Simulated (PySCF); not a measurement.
# Ionisation energy of Mt⁷²⁺ by level of theory

Mt⁷²⁺ [Kr] 4d1 (2D) → Mt⁷³⁺ [Kr] (1S), as a difference of total energies. All numbers are calculated (PySCF 2.14, the spin-free X2C one-electron Hamiltonian (Gaussian nucleus), in an uncontracted even-tempered set (17 s from 13 bohr⁻², ratio 2.5; 14 p from 17 bohr⁻², ratio 2.5; 8 d from 17 bohr⁻², ratio 2.5; 4 f from 69 bohr⁻², ratio 2.7; 3 g from 100 bohr⁻², ratio 2.7)). Correlated levels: outer shells: [Ar] 3d10 frozen; virtual orbitals above 40 to 60 times the deepest correlated orbital energy dropped. The calculations carry no spin-orbit coupling.

```csv
method,ionisation energy (eV)
UHF,5370.6
LDA,5374.0
PBE,5374.4
PBE0,5373.9
r2SCAN,5373.1
r2SCANh,5373.0
TPSS,5374.1
MP2 (outer shells),5370.3
SCS-MP2 (outer shells),5370.4
```

A first-order spin-orbit estimate (lowest level to lowest level, LS coupling) adds 84.323 eV.

Breit and QED terms and the two-electron picture change are absent.

First order in ζ underestimates the shift of j = l − 1/2 levels at high Z.

For comparison: 5450 ± 70 eV (theoretical estimate listed by NIST; NIST Atomic Spectra Database, ionization energies).
